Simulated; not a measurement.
Values are calculated unless marked as measured or tabulated.
The actinium ion Ac2+, configuration [Rn] 7s1.

Code: a radial shooting solver on a logarithmic mesh with Libxc functionals. Model: Dirac Kohn-Sham, RPBE, spin-unpolarised, spherical densities, finite nucleus; Fermi nuclear charge, rms radius 5.6697 fm.

Energy parts (Ry):
total: -51547.0133
kinetic: 62005.7541
electron-nucleus: -131933.9805
Hartree: 19282.4861
exchange-correlation: -901.2729

Orbitals (lengths in bohr, moments of r in powers of bohr; r(max) is where P^2 peaks):
| orbital | occ. | eigenvalue (Ry) | <r^4> | <r> | r(max) | <1/r> | small-component weight |
|---|---|---|---|---|---|---|---|
| 1s1/2 | 2 | -7847.765 | 2.337e-07 | 0.01433 | 0.008616 | 115.6 | 1.18e-01 |
| 2s1/2 | 2 | -1448.207 | 0.00003223 | 0.05946 | 0.05105 | 29.03 | 2.76e-02 |
| 2p1/2 | 2 | -1396.010 | 0.00001859 | 0.04833 | 0.03672 | 29.00 | 2.77e-02 |
| 2p3/2 | 4 | -1157.194 | 0.00003335 | 0.05815 | 0.04527 | 21.93 | 2.38e-02 |
| 3s1/2 | 2 | -361.8502 | 0.001150 | 0.1546 | 0.1438 | 10.60 | 9.43e-03 |
| 3p1/2 | 2 | -337.9096 | 0.0009800 | 0.1455 | 0.1334 | 10.51 | 9.38e-03 |
| 3p3/2 | 4 | -283.3796 | 0.001502 | 0.1632 | 0.1504 | 8.649 | 8.22e-03 |
| 3d3/2 | 4 | -244.6224 | 0.0009602 | 0.1410 | 0.1160 | 8.552 | 8.11e-03 |
| 3d5/2 | 6 | -233.3702 | 0.001087 | 0.1463 | 0.1206 | 8.163 | 7.81e-03 |
| 4s1/2 | 2 | -90.66820 | 0.02382 | 0.3376 | 0.3210 | 4.534 | 3.37e-03 |
| 4p1/2 | 2 | -79.94900 | 0.02448 | 0.3365 | 0.3172 | 4.426 | 3.27e-03 |
| 4p3/2 | 4 | -65.98271 | 0.03628 | 0.3723 | 0.3507 | 3.785 | 2.82e-03 |
| 4d3/2 | 4 | -48.67366 | 0.03907 | 0.3709 | 0.3393 | 3.600 | 2.61e-03 |
| 4d5/2 | 6 | -46.08367 | 0.04367 | 0.3819 | 0.3491 | 3.464 | 2.50e-03 |
| 4f5/2 | 6 | -23.40493 | 0.05056 | 0.3761 | 0.3000 | 3.180 | 2.16e-03 |
| 4f7/2 | 8 | -22.75259 | 0.05344 | 0.3816 | 0.3043 | 3.129 | 2.11e-03 |
| 5s1/2 | 2 | -20.23623 | 0.4606 | 0.7152 | 0.6755 | 1.979 | 1.03e-03 |
| 5p1/2 | 2 | -16.19761 | 0.5671 | 0.7481 | 0.6980 | 1.867 | 9.44e-04 |
| 5p3/2 | 4 | -13.06837 | 0.8515 | 0.8279 | 0.7700 | 1.633 | 7.96e-04 |
| 5d3/2 | 4 | -7.16304 | 1.575 | 0.9446 | 0.8438 | 1.403 | 6.11e-04 |
| 5d5/2 | 6 | -6.70947 | 1.785 | 0.9740 | 0.8682 | 1.353 | 5.78e-04 |
| 6s1/2 | 2 | -3.98346 | 11.57 | 1.597 | 1.466 | 0.8272 | 2.43e-04 |
| 6p1/2 | 2 | -2.85518 | 18.86 | 1.789 | 1.610 | 0.7304 | 1.93e-04 |
| 6p3/2 | 4 | -2.34801 | 29.79 | 2.005 | 1.798 | 0.6405 | 1.55e-04 |
| 7s1/2 | 1 | -1.06420 | 341.5 | 3.734 | 3.414 | 0.3402 | 4.92e-05 |

The highest occupied level is 7s1/2 at -14.479 eV. For comparison, the ionisation energy in NIST's Atomic Spectra Database is 17.44 eV (semi-empirical). In exact Kohn-Sham theory the highest level is minus the ionisation energy, but local and semilocal functionals leave it too shallow, through self-interaction and a potential that decays too fast; potentials with the right tail come closer. Summed over all electrons, <r^2> = 68.08 bohr^2, which gives a Langevin (diamagnetic) susceptibility term of -53.9 x 10^-6 cm^3/mol. The density falls to 0.001 e/bohr^3 at r = 4.54 bohr. The electron density at the nucleus is 4.85e+06 e/bohr^3.

Beside tabulated values, note that spin-unpolarised runs miss the spin-polarisation part of the exchange energy of open shells.

The calculation behind this took 0.17 s of wall time on one thread (processor not recorded).
